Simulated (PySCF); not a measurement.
B(F)2(Cl)(NH3) (BClF2H3N), SMILES B(F)(Cl)F.N (of its parts, which are bonded in the computed structure), neutral, multiplicity 1. Atoms are numbered in the order given.

```xyz
8

B     -0.2275     0.3185     0.0000
F     -0.8000     0.7863    -1.1563
F     -0.8000     0.7863     1.1563
Cl     0.0807    -1.5142     0.0000
N      1.3167     0.9610     0.0000
H      1.8291     0.6383     0.8332
H      1.2904     1.9926     0.0000
H      1.8291     0.6383    -0.8332
```

Geometry: PBE-D3(BJ)/def2-SVP.

These are B3LYP/pcSseg-1 in PySCF values and carry that method's errors.

GIAO shieldings, no solvent; atoms alike by connectivity are averaged. δ = σ(ref) − σ: ¹¹B against BF3 (σ = 86.3 ppm); ¹⁹F against CFCl3 (σ = 161.7 ppm); ³⁵Cl against HCl (σ = 933.3 ppm); ¹⁵N against NH3 (σ = 265.5 ppm); ¹H against TMS (σ = 31.68 ppm), references at their B3LYP-D3(BJ)/def2-TZVP geometries, non-relativistic (without spin–orbit terms, shifts of atoms bonded to Cl or Br come out too high).

Computed chemical shifts:
```csv
nucleus,atoms,count,δ (ppm)
¹¹B,B1,1,-8.6
¹⁹F,"F2, F3",2,-151.4
³⁵Cl,Cl4,1,36.6
¹⁵N,N5,1,74.5
¹H,"H6, H7, H8",3,3.26
```
